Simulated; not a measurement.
The numbers below are computed, except where a source is named.
The polonium ion Po2+, configuration [Hg] 6p2.

Code: a radial shooting solver on a logarithmic mesh with Libxc functionals. Model: scalar-relativistic Kohn-Sham, SCAN, spin-unpolarised, spherical densities, finite nucleus; meta-GGA in the generalised Kohn-Sham scheme; Fermi nuclear charge, rms radius 5.5628 fm.

Energy parts (hartree):
| part | energy |
|---|---|
| total | -22187.8745 |
| kinetic | 25239.4420 |
| electron-nucleus | -55456.9083 |
| Hartree | 8433.3569 |
| exchange-correlation | -403.7650 |

Orbitals (lengths in bohr, moments of r in powers of bohr; r(90%) holds 90 % of the orbital's charge):
orbital  occ.  eigenvalue (hartree)  r(90%)       <r^4>      <r^2>
1s          2             -3430.107  0.0285   3.138e-07  0.0003356
2s          2             -620.8055   0.102  0.00004476   0.005071
2p          6             -529.6568  0.0974  0.00003779   0.004358
3s          2             -151.7029   0.247    0.001595    0.03253
3p          6             -125.6184   0.256    0.001804    0.03393
3d         10             -99.72664   0.240    0.001391    0.02818
4s          2             -36.06604   0.529     0.03420     0.1543
4p          6             -27.48389   0.571     0.04613     0.1771
4d         10             -17.75037   0.615     0.06125     0.1978
4f         14              -7.10831   0.677     0.09166     0.2191
5s          2              -7.10440    1.15      0.7730     0.7361
5p          6              -4.66692    1.32       1.335     0.9533
5d         10              -1.91971    1.74       4.013      1.568
6s          2              -1.26131    2.84       28.14      4.377
6p          2              -0.78339    3.57       69.75      6.839

The highest occupied level is 6p at -21.317 eV. The density falls to 0.001 e/bohr^3 at r = 4.01 bohr.

Run on one thread of a shared host, so times are rough (Arm Neoverse N1): 0.19 s of CPU time, 0.19 s wall, 12 iterations on 2299 mesh points.
